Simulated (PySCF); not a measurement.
Co(Cp)(CO)2 (C7H5CoO2), SMILES [O+]#[C-]->[Co+]<-[C-]#[O+].c1cc[cH-]c1 (of its parts, which are bonded in the computed structure), neutral, multiplicity 1.

The structure is a stationary point at r2SCAN-D4/def2-SVP. The multiplicity is an assumed one; no other spin state was optimised. The isomer is the one that the SMILES or the coordinates give; other isomers of the formula were not compared.

Calculation: PBE/def2-SVP run with PySCF.

Isolated molecule, no solvent.

```yaml
total_energy: -1801.85935 hartree
highest_occupied_level: -4.92 eV
lowest_empty_level: -2.31 eV
orbital_gap: 2.60 eV
dipole_moment: 2.74 D
quadrupole, principal values (traceless, Buckingham form, about the centre of nuclear charge): -6.65, 0.99, 5.67 D·Å
mean_static_polarisability: 95.1 bohr³ (14.10 Å³)
polarisability_principal_values: 70.6, 102.1, 112.7 bohr³
```
